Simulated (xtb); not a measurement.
xtb input (GFN-FF):

```bash
xtb mol.xyz --gfnff --opt tight --chrg 0 --uhf 1
```
mol.xyz:
```
2

Sn    -0.00000000    -0.00000000    -0.03502570
H      0.00000000     0.00000000     1.75128499
```

Output:

```
-----------------------------------------------------------
     |                   =====================                   |
     |                           x T B                           |
     |                   =====================                   |
     |                         S. Grimme                         |
     |          Mulliken Center for Theoretical Chemistry        |
     |                    University of Bonn                     |
      -----------------------------------------------------------

   xtb is free software: you can redistribute it and/or modify it under
   the terms of the GNU Lesser General Public License as published by
   the Free Software Foundation, either version 3 of the License, or
   (at your option) any later version.

   xtb is distributed in the hope that it will be useful,
   but WITHOUT ANY WARRANTY; without even the implied warranty of
   MERCHANTABILITY or FITNESS FOR A PARTICULAR PURPOSE.  See the
   GNU Lesser General Public License for more details.

   Cite this work as:
   * C. Bannwarth, E. Caldeweyher, S. Ehlert, A. Hansen, P. Pracht,
     J. Seibert, S. Spicher, S. Grimme, WIREs Comput. Mol. Sci., 2020, 11,
     e01493. DOI: 10.1002/wcms.1493

   for GFN2-xTB:
   * C. Bannwarth, S. Ehlert and S. Grimme., J. Chem. Theory Comput., 2019,
     15, 1652-1671. DOI: 10.1021/acs.jctc.8b01176
   for GFN1-xTB:
   * S. Grimme, C. Bannwarth, P. Shushkov, J. Chem. Theory Comput., 2017,
     13, 1989-2009. DOI: 10.1021/acs.jctc.7b00118
   for GFN0-xTB:
   * P. Pracht, E. Caldeweyher, S. Ehlert, S. Grimme, ChemRxiv, 2019, preprint.
     DOI: 10.26434/chemrxiv.8326202.v1
   for GFN-FF:
   * S. Spicher and S. Grimme, Angew. Chem. Int. Ed., 2020, 59, 15665-15673.
     DOI: 10.1002/anie.202004239

   for ALPB and GBSA implicit solvation:
   * S. Ehlert, M. Stahn, S. Spicher, S. Grimme, J. Chem. Theory Comput.,
     2021, 17, 4250-4261. DOI: 10.1021/acs.jctc.1c00471

   for ddCOSMO and CPCM-X implicit solvation:
   * M. Stahn, S. Ehlert, S. Grimme, J. Phys. Chem. A,
     2023, XX, XXXX-XXXX. DOI: 10.1021/acs.jpca.3c04382

   for DFT-D4:
   * E. Caldeweyher, C. Bannwarth and S. Grimme, J. Chem. Phys., 2017,
     147, 034112. DOI: 10.1063/1.4993215
   * E. Caldeweyher, S. Ehlert, A. Hansen, H. Neugebauer, S. Spicher,
     C. Bannwarth and S. Grimme, J. Chem. Phys., 2019, 150, 154122.
     DOI: 10.1063/1.5090222
   * E. Caldeweyher, J.-M. Mewes, S. Ehlert and S. Grimme, Phys. Chem. Chem. Phys.
     2020, 22, 8499-8512. DOI: 10.1039/D0CP00502A

   for sTDA-xTB:
   * S. Grimme and C. Bannwarth, J. Chem. Phys., 2016, 145, 054103.
     DOI: 10.1063/1.4959605

   in the mass-spec context:
   * V. Asgeirsson, C. Bauer and S. Grimme, Chem. Sci., 2017, 8, 4879.
[...]

........................................................................
.............................. CYCLE    5 ..............................
........................................................................
     iter. time                 ...        0 min,  0.000 sec
 * total energy  :    -0.1022296 Eh     change       -0.6133784E-07 Eh
   gradient norm :     0.0001108 Eh/α   predicted    -0.8307729E-07 (  35.44%)
   displ. norm   :     0.0003850 α      lambda       -0.2676911E-07
   maximum displ.:     0.0003850 α      in ANC's #1, #1, #1, ...

   *** GEOMETRY OPTIMIZATION CONVERGED AFTER 5 ITERATIONS ***

------------------------------------------------------------------------
 total energy gain   :        -0.0028306 Eh       -1.7763 kcal/mol
 total RMSD          :         0.1021024 a0        0.0540 Å
 total power (kW/mol):        -1.4863663 (step)-5427.9077 (real)
------------------------------------------------------------------------

 ANCopt (total)                0 d,  0 h,  0 min,  0.001 sec
 optimizer setup                ...        0 min,  0.000 sec ( 10.865%)
 model hessian                  ...        0 min,  0.000 sec (  7.147%)
 ANC generation                 ...        0 min,  0.000 sec ( 19.467%)
 coordinate transformation      ...        0 min,  0.000 sec (  2.648%)
 single point calculation       ...        0 min,  0.000 sec ( 14.818%)
 optimization log               ...        0 min,  0.000 sec ( 12.667%)
 hessian update                 ...        0 min,  0.000 sec (  0.910%)
 rational function              ...        0 min,  0.000 sec ( 12.751%)

================
 final structure:
================
2
 xtb: 6.7.1 (edcfbbe)
Sn          -0.00000000000000        0.00000000000000        0.01900454568643
H            0.00000000000000        0.00000000000000        1.69725474431357
Note: The following floating-point exceptions are signalling: IEEE_UNDERFLOW_FLAG IEEE_DENORMAL
normal termination of xtb

 Bond Distances (Angstroems)
 ---------------------------
Sn1-H2=1.6783        H2-Sn1=1.6783
 Sn H  Rav=1.6783 sigma=0.0000  Rmin=1.6783  Rmax=1.6783     1

 selected bond angles (degree)
 --------------------

 selected dihedral angles (degree)
 ---------------------------------

           -------------------------------------------------
          |                Final Singlepoint                |
           -------------------------------------------------
         :::::::::::::::::::::::::::::::::::::::::::::::::::::
         ::                     SUMMARY                     ::
         :::::::::::::::::::::::::::::::::::::::::::::::::::::
         :: total energy              -0.102229644486 Eh    ::
         :: gradient norm              0.000110819777 Eh/a0 ::
         ::.................................................::
         :: bond energy               -0.099780526065 Eh    ::
         :: angle energy               0.000000000000 Eh    ::
         :: torsion energy             0.000000000000 Eh    ::
         :: repulsion energy           0.003850804173 Eh    ::
         :: electrostat energy        -0.006025372285 Eh    ::
         :: dispersion energy         -0.000274550310 Eh    ::
         :: HB energy                  0.000000000000 Eh    ::
         :: XB energy                  0.000000000000 Eh    ::
         :: bonded atm energy          0.000000000000 Eh    ::
         :: external energy            0.000000000000 Eh    ::
         :: add. restraining           0.000000000000 Eh    ::
         :: total charge               0.000000000000 e     ::
         :::::::::::::::::::::::::::::::::::::::::::::::::::::

           -------------------------------------------------
          |                Property Printout                |
           -------------------------------------------------

molecular dipole:
                 x           y           z       tot (Debye)
 q only:       -0.000       0.000      -0.368       0.937
           -------------------------------------------------
          |                Geometry Summary                 |
           -------------------------------------------------

      molecular mass/u    :      119.7180533
   center of mass at/Å    :       -0.0000000       0.0000000       0.0331342
  moments of inertia/u·Å² :       -0.2004809E-57   0.2814988E+01   0.2814988E+01
rotational constants/cm⁻¹ :       -0.8408597E+59   0.5988527E+01   0.5988527E+01

 * 1 selected distances

     #   Z          #   Z                                           value/Å
     0   0          0   0                                         0.0000000 (max)

 * 0 distinct bonds (by element types)

   Z      Z             #   av. dist./Å        max./Å        min./Å

optimized geometry written to: xtbopt.xyz

           -------------------------------------------------
          | TOTAL ENERGY               -0.102229644486 Eh   |
          | GRADIENT NORM               0.000110819777 Eh/α |
           -------------------------------------------------
########################################################################
[WARNING] Runtime exception occurred
-1- gfnff_setup: Could not read topology file.
########################################################################

------------------------------------------------------------------------
------------------------------------------------------------------------
 total:
 SCF:
 ANC optimizer:
```
